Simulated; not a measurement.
The numbers below are computed, except where a source is named.
Q: The mean radii <r> (bohr) of the occupied orbitals of an atom or ion are listed with their occupations. Code: a radial shooting solver on a logarithmic mesh with Libxc functionals. Model: non-relativistic Kohn-Sham, LB94 model potential, spin-polarised, spherical densities, point nucleus.

| orbital | occ. | <r> |
|---|---|---|
| 1s down | 1 | 0.01779 |
| 1s up | 1 | 0.01779 |
| 2s down | 1 | 0.07464 |
| 2s up | 1 | 0.07464 |
| 2p down | 3 | 0.06298 |
| 2p up | 3 | 0.06298 |
| 3s up | 1 | 0.1868 |
| 3s down | 1 | 0.1868 |
| 3p up | 3 | 0.1775 |
| 3p down | 3 | 0.1774 |
| 3d up | 5 | 0.1543 |
| 3d down | 5 | 0.1542 |
| 4s up | 1 | 0.4018 |
| 4s down | 1 | 0.4019 |
| 4p up | 3 | 0.4020 |
| 4p down | 3 | 0.4021 |
| 4d up | 5 | 0.3997 |
| 4d down | 5 | 0.3998 |
| 4f up | 7 | 0.3876 |
| 4f down | 6 | 0.3877 |

Name the element and its charge. Open shells, if any, are filled with parallel spins first.

A: Z = 85, astatine, charge +26: At26+ in [Kr] 4d10 4f13. The 1s radius gives Z: for a bare nucleus <r> = 1.5/Z, 0.01765 bohr for Z = 85, and screening makes it slightly larger (0.01779 here). The occupations add up to 59, and the charge is Z minus that.

Cost: the calculation behind this needed 0.29 s of wall time on one thread (processor not recorded).
